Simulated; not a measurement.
The numbers below are computed, except where a source is named.
All-electron atom: Lv in [Rn] 5f14 6d10 7s2 7p4 (a chosen configuration; the ground configuration is not known). Code: a radial shooting solver on a logarithmic mesh with Libxc functionals. Model: scalar-relativistic Kohn-Sham, exchange-only LDA, spin-unpolarised, spherical densities, finite nucleus; Fermi nuclear charge, rms radius 6.12 fm (estimated from 0.836 A^(1/3) + 0.57 fm).

Local quantities along the radius. ELF = 1/(1 + alpha^2) is the electron localisation function; alpha = (tau - tau_W)/tau_unif compares the Pauli kinetic energy density with that of the uniform gas. tau is taken from the large components.

```
   r/bohr * ELF (the largest magnitude, 1, reaches the edge; | marks zero)
0.0005966 |                                                      *
0.0008216 |                                                      *
 0.001131 |                                                      *
 0.001558 |                                                      *
 0.002146 |                                                      *
 0.002955 |                                                      *
  0.00407 |                                                     *
 0.005604 |                                                  *
 0.007718 |                                     *
  0.01063 |                    *
  0.01464 |                   *
  0.02016 |                                 *
  0.02776 |                                         *
  0.03823 |                                *
  0.05264 |                  *
  0.07192 |                               *
  0.09904 |                                   *
   0.1364 |                  *
   0.1878 |                                *
   0.2587 |                                 *
   0.3562 |                *
   0.4906 |                                  *
   0.6756 |                          *
   0.9303 |                          *
    1.281 |                              *
    1.764 |                        *
     2.43 |                       *
    3.346 |                         *
    4.608 |                   *
    6.346 |    *
    8.739 *
```

On this mesh the ELF has minima near r = 0.012, 0.053, 0.14, 0.36, 0.79 bohr, which separate the shells, and maxima near 0.028 (0.76), 0.084 (0.69), 0.22 (0.70), 0.49 (0.65), 1.3 (0.56), 3.3 (0.48).

Self-consistent cycle (total energy in hartree, residual of the potential): 1: -51612.30278, 2e+01; 2: -51614.29325, 1e+01; 3: -51609.05908, 2e+00; 4: -51607.79224, 2e-01; 5: -51607.73930, 2e-02; 6: -51607.74420, 3e-03; 7: -51607.74452, 5e-04; 8: -51607.74461, 3e-04; 9: -51607.74461, 1e-04; 10: -51607.74461, 1e-05; 11: -51607.74461, 1e-06; 12: -51607.74461, 4e-08; 13: -51607.74461, 2e-08.

Cost: the run behind this needed 0.26 s (wall time) on one thread (processor not recorded).
